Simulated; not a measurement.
Reactions of `C[SiH2][SiH](O)O`.

Program: an electronic-structure code. Geometries: PBE0-D4/def2-TZVP. ΔE: electronic, gas phase. CCSD(T)/CBS is the MP2 limit (def2-TZVPP, def2-QZVPP) plus CCSD(T) − MP2 in def2-TZVPP, frozen cores. This one scheme is used for every species. Functionals use def2-TZVPP. For Ge, Se outer-core shells are correlated without core-valence functions, which leaves a few kJ/mol of doubt a bond. Scalar relativity is left out up to krypton. One conformer a species, not always the lowest.

| reaction | CCSD(T)/CBS(def2) (kJ/mol) |
| --- | --- |
| `C[SiH2][SiH](O)O` + `[OH][GeH2][OH]` → `[OH][GeH2][O][SiH](O)O` + `C[SiH3]` | -166 |
| `C[SiH2][SiH](O)O` + `C[SiH](Cl)Cl` → `O[SiH](O)C[SiH](Cl)Cl` + `C[SiH3]` | -40 |
| `C[SiH2][SiH](O)O` + `O=C[SeH]` → `C[SiH2][Se]C=O` + `O[SiH2]O` | -84 |
| `C[SiH2][SiH](O)O` + `CSC(N)F` → `C[SiH2]C(N)F` + `CS[SiH](O)O` | -97 |
| `C[SiH2][SiH](O)O` + `N[SiH](F)F` → `O[SiH](O)N[SiH](F)F` + `C[SiH3]` | ? |
| `C[SiH2][SiH](O)O` + `NCF` → `C[SiH2]NCF` + `O[SiH2]O` | -62 |
| `C[SiH2][SiH](O)O` + `N[SiH2]C=O` → `CN[SiH2]C=O` + `O[SiH](O)[SiH3]` | 75 |
| `C[SiH2][SiH](O)O` + `O[SiH2]F` → `C[SiH2]O[SiH2]F` + `O[SiH2]O` | ? |
| `C[SiH2][SiH](O)O` + `O[Si](O)(F)F` → `O[SiH](O)O[Si](O)(F)F` + `C[SiH3]` | ? |
| `C[SiH2][SiH](O)O` + `OB[SiH3]` → `C[SiH2]OB[SiH3]` + `O[SiH2]O` | -107 |

Fill in the missing values. (Best estimate.)

Computed: `C[SiH2][SiH](O)O` + `N[SiH](F)F` → `O[SiH](O)N[SiH](F)F` + `C[SiH3]`: -99.0 kJ/mol; `C[SiH2][SiH](O)O` + `O[SiH2]F` → `C[SiH2]O[SiH2]F` + `O[SiH2]O`: -129.4 kJ/mol; `C[SiH2][SiH](O)O` + `O[Si](O)(F)F` → `O[SiH](O)O[Si](O)(F)F` + `C[SiH3]`: -163.1 kJ/mol.

Largest T1 diagnostic: 0.015, for `O=C[SeH]`.

Wall-clock times of runs on species here (5 to 14 atoms): PBE0-D4/def2-TZVPP single point (25 runs), 0.7 to 13 s each on 2 to 4 threads, plus one NVIDIA H100 GPU for 5 of the runs; PBE0-D4/def2-TZVP vibrational analysis (14 runs), 18 s to 4.7 min each on 2 to 4 threads, plus one NVIDIA H100 GPU for one of the runs. They ran on various AMD EPYC, Arm Neoverse and Intel Xeon processors (where recorded). Some hosts and some GPUs were shared, and the program was a development build.
